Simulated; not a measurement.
```yaml
crystal:
  periodic: [false, false, false]
  atoms:
    - {symbol: C, position_ang: [0.788442, 0.387704, 2.094563]}
    - {symbol: N, position_ang: [0.282075, 1.046999, 0.872341]}
    - {symbol: Mo, position_ang: [-0.378234, 1.476015, -0.493254]}
    - {symbol: F, position_ang: [-1.816310, 2.167465, -0.482808]}
    - {symbol: F, position_ang: [1.046332, 2.356610, -1.593268]}
    - {symbol: N, position_ang: [-0.513052, -0.086187, -1.302851]}
    - {symbol: C, position_ang: [-0.654149, -1.542726, -1.350703]}
    - {symbol: H, position_ang: [0.736823, -0.922486, 2.073553]}
    - {symbol: H, position_ang: [0.093360, 0.477913, 2.947879]}
    - {symbol: H, position_ang: [1.729775, 0.558035, 2.235794]}
    - {symbol: H, position_ang: [-0.071744, -1.905804, -2.301977]}
    - {symbol: H, position_ang: [-1.727693, -1.961453, -1.746571]}
    - {symbol: H, position_ang: [-0.168460, -2.179703, -0.690553]}
basis:
  gaussian: {orbitals: ANO-RCC-VTZP}
hamiltonian: {xc: {name: revPBE}, dispersion: d3bjatm}
relax: {f_tol: 0.001, max_steps: 2}
```

```sh
$ dft run in.yaml --threads 2 --pin off --events-out ev --progress --plain --max-ram 32768MiB --backend cuda --devices 0, --max-vram 18GiB
```

Output, abridged:

```
Functional definition: revPBE
2267 factors; their error is unknown
mean field evaluation 1: about -120725.7568 eV, gradient 1.2e2 eV
mean field evaluation 2: about -120409.7552 eV, gradient 3.8e2 eV
mean field evaluation 4: about -120742.8330 eV, gradient 7.4e1 eV
mean field evaluation 8: about -120752.7567 eV, gradient 3.3e0 eV
mean field evaluation 16: about -120752.7361 eV, gradient 2.6e-2 eV
mean field -120752.73608412 eV, -4437.5812019471 hartree, gradient 2.6e-5 eV, S^2 0.000000; 0 other end points of the search recorded, 0 dependent functions left out
reference -120752.73619027 eV, -4437.5812058482 hartree; 46, 46 occupied and 286, 286 virtual orbitals, 2267 factors
relax step   1: F+E_penalty+E_count = -120753.47371991 eV  Δ(F+E_penalty+E_count) = +0.000e0 eV  max|allowed force component| = 1.452e1 eV/Å  Δτ_max = 0.0000 Å  (43 SCF iters, accepted)
2267 factors; their error is unknown
mean field evaluation 32: about -120756.8096 eV, gradient 9.9e-5 eV
mean field -120756.80962141 eV, -4437.7309016816 hartree, gradient 1.1e-5 eV, S^2 0.000000; 0 other end points of the search recorded, 0 dependent functions left out
reference -120756.80972247 eV, -4437.7309053952 hartree; 46, 46 occupied and 286, 286 virtual orbitals, 2267 factors
relax step   2: F+E_penalty+E_count = -120757.53680318 eV  Δ(F+E_penalty+E_count) = -4.063e0 eV  max|allowed force component| = 3.732e0 eV/Å  Δτ_max = 0.1917 Å  (47 SCF iters, accepted)
Error: geometry relaxation did not converge after 2 steps: max|allowed force component| = 3.73e0 eV/Å (threshold 1.0e-3). Raise `relax.max_steps` over both its present limit and 2, loosen `relax.f_tol`, or start from a geometry closer to equilibrium. Where this run's directory can be resumed (`checkpoint.write`), a resume goes on for up to `relax.max_steps` more
```

Question: What is wrong with this run?

Answer: The relaxation is allowed too few steps for its threshold. The calculation stopped without meeting its thresholds.

The run that failed lasted 45 s of wall time on one NVIDIA H100 GPU, with 2 threads of AMD EPYC 7R13. The host and GPU were shared, and the program was a development build.
